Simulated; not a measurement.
Calculated with an electronic-structure code (gas phase, PBE0-D4/def2-TZVP geometries, no zero-point term in ΔE). CCSD(T)/CBS adds triple-zeta CCSD(T) − MP2 to the extrapolated MP2 energy (def2 sets, frozen cores). This one scheme is used for every species. Functionals use def2-TZVPP. For Br outer-core shells are correlated without core-valence functions, which leaves a few kJ/mol of doubt a bond. Scalar relativity is left out up to krypton. One conformer a species, not always the lowest.

`FC([SiH3])CBr` + H–F → `FCBr` + `FC[SiH3]`  (substitution at a C–C bond)

CCSD(T)/CBS gives +0.72 eV.

Another level gave +0.54 eV. Which?
A. PBE0-D4/def2-TZVPP
B. ωB97X-V/def2-TZVPP
C. HF/def2-TZVPP
D. MP2/def2-TZVPP

B. ωB97X-V 0.54, HF/def2-TZVPP 0.39, PBE0-D4 0.61, MP2/def2-TZVPP 0.78 eV.

Largest T1 diagnostic among the species: 0.011.

The D4 term adds +0.12 eV with B3LYP and +0.07 eV with PBE0; it sums over pairs of atoms, weighted by their polarisabilities, and B3LYP, whose exchange is more repulsive, gets the larger term. In def2-TZVPP, CCSD(T) changes the Hartree–Fock value by +0.28 eV (the triples alone add +0.03 eV) and MP2 changes it by +0.38 eV. From PBE to PBE0 (25 % exact exchange), in def2-TZVPP and without D4, ΔE moves by +0.06 eV.

B3LYP here is the variant with VWN-RPA as its local correlation; programs differ in this.

CCSD(T)/CBS has its own doubt, a few kJ/mol and more with outer-core shells, so smaller differences from it don't rank the levels.

Wall times of runs on species here (2 to 11 atoms): PBE0-D4/def2-TZVPP single point (4 runs), 0.15 to 6.5 s each; PBE0-D4/def2-TZVP vibrational analysis (3 runs), 1.2 to 55 s each. They ran on 2 threads of AMD EPYC 7R13 or Arm Neoverse V2 (where recorded). Some hosts were shared, so the times are rough. The program was a development build.
